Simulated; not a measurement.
Reactions of CH4AlNO (`N=[CH][AlH][OH]`).

Calculated with an electronic-structure code (gas phase, PBE0-D4/def2-TZVP geometries, no zero-point term in ΔE). CBS: MP2 limit from def2 TZ/QZ plus the TZ coupled-cluster correction, frozen cores. This one scheme is used for every species. For Br outer-core shells are correlated without core-valence functions, which leaves a few kJ/mol of doubt a bond. Scalar relativity is left out up to krypton. One conformer a species, not always the lowest. Close contacts that the SMILES don't draw, and that count in the energies: Br···Al 2.72 Å in `[OH][AlH][CH2]Br`.

(1) Order these by ΔE at CCSD(T)/CBS, lowest first. (Estimate.)
A. `N=[CH][AlH][OH]` + H₂O → `[OH][AlH][OH]` + `C=N`
B. `N=[CH][AlH][OH]` + `CF` → `[OH][AlH][CH2]F` + `C=N`
C. `N=[CH][AlH][OH]` + `CBr` → `[OH][AlH][CH2]Br` + `C=N`
D. `N=[CH][AlH][OH]` + `OCF` → `N=COCF` + `[OH][AlH2]`

Largest T1 diagnostic: 0.013, for `N=COCF`.

Answers

(1) A (-1.52 eV), C (-0.17 eV), B (+0.15 eV), D (+0.28 eV).

Wall times of runs on species here: PBE0-D4/def2-TZVP vibrational analysis (10 runs), 0.8 s to 2.2 min each. They ran on 2 to 4 threads of various Arm Neoverse and Intel Xeon processors (where recorded). Some shared hosts; development build.
